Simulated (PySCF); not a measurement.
Run record: geometry optimisation, 3,3-dimethyl-1-pentene (`C=CC(C)(C)CC`).

Method: PBE0-D3(BJ)/def2-SVP geometry optimisation, gas phase (PySCF 2.14.0). Start geometry: GFN2-xTB. The input is one job of a driver script: a line of settings, then coordinates in Å.

Input:
```
{"job": {"xc": "PBE0", "basis": "def2-SVP", "d3": "d3bj", "grid": 2, "kind": "geom"}, "charge": 0, "multiplicity": 1}
C     -1.729604     1.103557     1.175911
C     -0.862278     0.113621     1.083191
C     -0.183165    -0.393619    -0.161673
C     -0.538912     0.419682    -1.405612
C     -0.636043    -1.846422    -0.377759
C      1.341538    -0.390016     0.071035
C      1.921435     0.993144     0.346435
H     -2.166309     1.380207     2.121422
H     -2.047180     1.684146     0.327490
H     -0.586348    -0.432913     1.977775
H     -1.597699     0.320553    -1.633053
H      0.028909     0.054966    -2.258959
H     -0.312404     1.472628    -1.266010
H     -0.379445    -2.463114     0.481098
H     -0.153980    -2.265408    -1.258670
H     -1.713854    -1.888816    -0.520322
H      1.561976    -1.039248     0.922203
H      1.832628    -0.820738    -0.805011
H      2.973858     0.911255     0.610317
H      1.842830     1.633285    -0.528149
H      1.395126     1.470193     1.170422
```

Estimate the output.

```
step   0  E = -274.63254528  max force = 0.013469
step   1  E = -274.63493780  max force = 0.002540
step   2  E = -274.63496634  max force = 0.000347
step   3  E = -274.63496853  max force = 0.000374
optimisation converged
```

Energies in Eh; «max force» is the largest Cartesian gradient component in Eh/bohr.

How much energy does the optimisation release, in kcal/mol?

E(step 0) − E(last step) = 0.002423 Eh, which is 1.5 kcal/mol.

Summary of the converged run: final energy -274.63497 Eh after 3 steps; dipole 0.32 D.

Estimate the wall time. Hardware: one thread of an Arm Neoverse V1 (shared host). And the peak memory of the process?

About 59 s, with 0.77 GiB resident at the peak, the Python interpreter and its libraries included.
Labels such as C1 count atoms from 1, the log's own numbers from 0.
